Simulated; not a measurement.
Program: an electronic-structure code. Geometries: PBE0-D4/def2-TZVP. ΔE: electronic, gas phase. CCSD(T)/CBS adds triple-zeta CCSD(T) − MP2 to the extrapolated MP2 energy (def2 sets, frozen cores). Functionals use def2-TZVPP. B3LYP here is the variant with VWN-RPA as its local correlation; programs differ in this. One conformer a species, not always the lowest.

`F[SiH2]S[SiH](F)F` + `CC#C[SiH2]Cl` → `F[SiH2]C#C[SiH2]Cl` + `CS[SiH](F)F`  (redistribution)

```
             level  ΔE (kJ/mol)  difference from CCSD(T)/CBS
            PBE-D4         78.6                          9.3
          B3LYP-D4         72.2                          2.9
            B2PLYP         69.2                         -0.1
     HF/def2-TZVPP         68.0                         -1.3
SCS-MP2/def2-TZVPP         66.0                         -3.3
CCSD(T)/def2-TZVPP         68.0                         -1.3
    MP2/def2-QZVPP         72.2                          2.9
SCS-MP2/def2-QZVPP         66.7                         -2.6
      HF/CBS(def2)         67.8                         -1.5
     MP2/CBS(def2)         72.9                          3.6
       CCSD(T)/CBS         69.3                            0
```

Largest T1 diagnostic among the species: 0.012.

CCSD(T)/CBS has its own doubt, a few kJ/mol and more with outer-core shells, so smaller differences from it don't rank the levels.

Wall-clock times of runs on species here (9 to 10 atoms): PBE-D4/def2-TZVPP single point (4 runs), 2.2 to 3.7 s each; CCSD(T)/def2-TZVPP single point (4 runs), 1.7 to 4.1 min each. They ran on 4 threads of various AMD EPYC, Arm Neoverse and Intel Xeon processors (where recorded). Some hosts were shared, and the program was a development build.
